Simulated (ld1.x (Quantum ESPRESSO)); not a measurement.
PBE TM dataset for Dy (Z = 66), scalar-relativistic all-electron reference.

The input file (ld1.x (Quantum ESPRESSO) 7.5):

```
&input
   title='Dy', zed=66., rel=1, dft='PBE', iswitch=3,
   config='[Xe] 4f10 5d0 6s2 6p0',
   nld=4, rlderiv=3.30, eminld=-6.0, emaxld=5.0, deld=0.02
 /
 &inputp
   pseudotype=2, tm=.true., lloc=2,
   nlcc=.false.,
   file_pseudopw='Dy.UPF', file_wfcaegen='ae.wfc', file_wfcncgen='nc.wfc', file_beta='beta', file_chi='chi'
 /
4
5S  1  0   2.00   0.00  1.25  1.25  0.0
5P  2  1   6.00   0.00  1.75  1.75  0.0
4F  4  3  10.00   0.00  0.70  0.70  0.0
5D  3  2   0.00   0.00  3.05  3.05  0.0
 &test
   configts(1)='4f10 5s2 5p6 5d0 6s2 6p0'
 /
```

Command:

```bash
ld1.x < Dy.in > Dy.out
```

Output (shortened: banner, matrices, multipoles, cross overlaps and the repeated all-electron block are left out):

```
[... start of the log left out ...]
     --------------------- Generating NC pseudopotential ---------------------

      Generating local pot.: lloc=2, matching radius rcloc =   3.0500

      Wfc   5S  rcut= 1.265  Using Troullier-Martins method

      Wfc   5P  rcut= 1.751  Using Troullier-Martins method

      Wfc   4F  rcut= 0.694  Using Troullier-Martins method

       Warning: n=2, l=0 expected 1 nodes, found 2
       Setting wfc to zero for this iteration
       (This warning will only be printed once per wavefunction)

     ------------------- End of pseudopotential generation -------------------

     Computing logarithmic derivative in   3.29239

       Warning: n=1, l=0 expected 0 nodes, found 1
       Setting wfc to zero for this iteration
       (This warning will only be printed once per wavefunction)

       Warning: n=4, l=3 expected 0 nodes, found 1
       Setting wfc to zero for this iteration
       (This warning will only be printed once per wavefunction)

       Warning: n=2, l=1 expected 0 nodes, found 1
       Setting wfc to zero for this iteration
       (This warning will only be printed once per wavefunction)

 %%%%%%%%%%%%%%%%%%%%%%%%%%%%%%%%%%%%%%%%%%%%%%%%%%%%%%%%%%%%%%%%%%%%%%%%%%%%%%
     Error in routine run_pseudo (1):
     Errors in PS-KS equation
 %%%%%%%%%%%%%%%%%%%%%%%%%%%%%%%%%%%%%%%%%%%%%%%%%%%%%%%%%%%%%%%%%%%%%%%%%%%%%%

     stopping ...
```

The run stopped because the pseudo-atom solver did not find the valence states with the expected number of nodes, which is the usual sign of a ghost state.

The run took about 0.61 s on one core of a shared server CPU.
